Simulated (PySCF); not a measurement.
Species: 1-methylspiro(2.4)hepta-4,6-diene, C8H10.
Numbering: `[CH3:1][C@H:2]1[CH2:3][C:4]12[CH:5]=[CH:6][CH:7]=[CH:8]2` (hydrogens: H9, H10, H11 on C1; H12 on C2; H13, H14 on C3; H15 on C5; H16 on C6; H17 on C7; H18 on C8)

The same species was optimised twice, with GFN2-xTB and with PBE0-D3(BJ)/def2-SVP (PySCF), and the same property calculations (PySCF, gas phase) were run on both structures.

| coordinate | GFN2-xTB | PBE0-D3(BJ)/def2-SVP | change |
| --- | --- | --- | --- |
| C6–C7 (Å) | 1.444 | 1.460 | +0.016 |
| C7=C8 (Å) | 1.345 | 1.355 | +0.010 |
| C5=C6 (Å) | 1.345 | 1.354 | +0.009 |
| C4–C8 (Å) | 1.469 | 1.476 | +0.007 |
| C2–C4 (Å) | 1.528 | 1.534 | +0.006 |
| C3–C4 (Å) | 1.521 | 1.527 | +0.006 |
| C4–C5 (Å) | 1.470 | 1.475 | +0.005 |
| C2–C3 (Å) | 1.481 | 1.478 | -0.003 |
| C1–C2 (Å) | 1.505 | 1.504 | -0.001 |
| C1–C2–C3 (°) | 121.2 | 122.1 | +0.9 |
| C5–C4–C8 (°) | 104.5 | 105.3 | +0.8 |
| C1–C2–C4 (°) | 120.3 | 120.8 | +0.5 |
| C2–C4–C8 (°) | 123.6 | 123.1 | -0.5 |
| C4–C8–C7 (°) | 108.6 | 108.2 | -0.4 |
| C2–C4–C3 (°) | 58.1 | 57.8 | -0.3 |
| C4–C5–C6 (°) | 108.7 | 108.4 | -0.3 |
| C3–C4–C8 (°) | 122.8 | 122.5 | -0.3 |

Rotational constants: A = 4357, B = 1666, C = 1455 MHz (GFN2-xTB) against A = 4295, B = 1654, C = 1443 MHz (PBE0-D3(BJ)/def2-SVP). Point groups within 0.08 Å: C1 and C1.

On the GFN2-xTB structure: lowest singlet, TDDFT (eV) 4.78 [PBE0/def2-SVPD]; lowest triplet, Tamm–Dancoff (eV) 2.97 [PBE0/def2-SVPD]; isotropic polarisability (au) 89.4 [PBE0/def2-SVPD]; HOMO (eV) -6.12 [PBE0/def2-SVPD]; LUMO (eV) -0.59 [PBE0/def2-SVPD]; dipole (D) 1.29 [PBE0/def2-SVPD]; HOMO (eV) -6.11 [PBE0/pcSseg-1]; LUMO (eV) -0.53 [PBE0/pcSseg-1]; dipole (D) 1.30 [PBE0/pcSseg-1]; GIAO shielding of C1 (ppm) 166.6 [PBE0/pcSseg-1]; GIAO shielding of C2 (ppm) 160.2 [PBE0/pcSseg-1]; GIAO shielding of C3 (ppm) 163.1 [PBE0/pcSseg-1]; GIAO shielding of C4 (ppm) 139.9 [PBE0/pcSseg-1]; GIAO shielding of C5 (ppm) 38.3 [PBE0/pcSseg-1]; GIAO shielding of C6 (ppm) 51.7 [PBE0/pcSseg-1]; GIAO shielding of C7 (ppm) 48.8 [PBE0/pcSseg-1]; GIAO shielding of C8 (ppm) 43.6 [PBE0/pcSseg-1].

**Question.** What do these properties become on the PBE0-D3(BJ)/def2-SVP structure?

**Answer.** 
```
                                    property           level  on GFN2-xTB  on PBE0-D3(BJ)/def2-SVP  change
                  lowest singlet, TDDFT (eV)  PBE0/def2-SVPD         4.78                     4.76   -0.02
           lowest triplet, Tamm–Dancoff (eV)  PBE0/def2-SVPD         2.97                     2.95   -0.02
               isotropic polarisability (au)  PBE0/def2-SVPD         89.4                     91.1    +1.7
                                   HOMO (eV)  PBE0/def2-SVPD        -6.12                    -6.13   -0.01
                                   LUMO (eV)  PBE0/def2-SVPD        -0.59                    -0.62   -0.03
                                  dipole (D)  PBE0/def2-SVPD         1.29                     1.30   +0.01
energy, GFN2-xTB geometry as zero (kcal/mol)  PBE0/def2-SVPD          0.0                     -1.1    -1.1
                                   HOMO (eV)   PBE0/pcSseg-1        -6.11                    -6.12   -0.01
                                   LUMO (eV)   PBE0/pcSseg-1        -0.53                    -0.56   -0.03
                                  dipole (D)   PBE0/pcSseg-1         1.30                     1.32   +0.02
energy, GFN2-xTB geometry as zero (kcal/mol)   PBE0/pcSseg-1          0.0                     -0.5    -0.5
                  GIAO shielding of C1 (ppm)   PBE0/pcSseg-1        166.6                    164.8    -1.8
                  GIAO shielding of C2 (ppm)   PBE0/pcSseg-1        160.2                    158.9    -1.3
                  GIAO shielding of C3 (ppm)   PBE0/pcSseg-1        163.1                    160.9    -2.2
                  GIAO shielding of C4 (ppm)   PBE0/pcSseg-1        139.9                    139.0    -0.9
                  GIAO shielding of C5 (ppm)   PBE0/pcSseg-1         38.3                     36.1    -2.2
                  GIAO shielding of C6 (ppm)   PBE0/pcSseg-1         51.7                     48.6    -3.1
                  GIAO shielding of C7 (ppm)   PBE0/pcSseg-1         48.8                     45.9    -2.9
                  GIAO shielding of C8 (ppm)   PBE0/pcSseg-1         43.6                     41.2    -2.4
```

The heavy atoms differ by 0.010 Å rms after alignment. Among bonds between heavy atoms C6–C7 changes most (+0.016 Å). Changes are differences of the printed values. Neither structure is proved a minimum here.

Wall times with 18 atoms in the input: PBE0/pcSseg-1 NMR shielding (2 runs), 22 to 42 s each; PBE0-D3(BJ)/def2-SVP geometry optimisation, 47 s; TDDFT PBE0/def2-SVPD (2 runs), 47 to 71 s each. They ran on one thread (processor not recorded). Each time covers all that its run computed.
